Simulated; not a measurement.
# Match the barriers

Saddle point of CH₆AlClO, singlet (CH₄AlClO ([CH3][Al]([OH])[Cl]) + H₂ → CH₄AlCl ([CH3][AlH][Cl]) + H₂O (still joined by a long Al–O bond); bonds formed: Al1–H6, O2–H5; bonds broken: H5–H6; bonds weakened to dative contacts: Al1–O2), PBE0-D4/def2-TZVP structure:

```tsv
atom	x (Å)	y (Å)	z (Å)
Al1	0.1725	-0.0181	0.4428
O2	1.3591	1.0876	-0.4524
C3	-1.1048	-1.0182	-0.6044
Cl4	1.1478	-0.8634	2.1181
H5	0.5641	1.7154	0.2372
H6	-0.3143	1.6291	0.8460
H7	2.2653	1.1535	-0.1354
H8	-1.9454	-1.3544	0.0087
H9	-1.5055	-0.4210	-1.4275
H10	-0.6391	-1.9108	-1.0330
```

Computed with an electronic-structure code (basis: def2-TZVPP, with def2-QZVPP for the basis limit); correlated methods freeze the cores. Extrapolation: Hartree–Fock as exp(−7.88 √X), correlation as X^−2.97. Four methods, as single points on the PBE0-D4 structures, gave these electronic barriers from the start structure: 58.0, 92.7, 115.3, 143.3 kJ/mol.

Problem. The methods were, in alphabetical order, BHLYP-D4, HF, PBE0-D4, SPW92. Which gave which? (Judge from chemistry; the calculation decides.)

Solution. Computed: SPW92 58.0; PBE0-D4 92.7; BHLYP-D4 115.3; HF 143.3 kJ/mol. For comparison, CCSD(T) at an estimated basis limit (MP2 extrapolated from triple and quadruple zeta, plus CCSD(T) − MP2 in triple zeta) gives 111.5 kJ/mol.

The T1 diagnostic stays at or below 0.011.

Labels in which every atom is bracketed show which atoms are joined, not bond orders.

For scale, one of the runs: CCSD(T)/def2-TZVPP, 230 basis functions, launched by `dft run in.yaml --threads 4 --pin off --events-out ev --progress --plain --max-ram 9574MiB`. Time: 69 s of wall clock on 4 CPU threads of an Arm Neoverse V1; the host was shared. Peak host memory: 3.8 GiB.
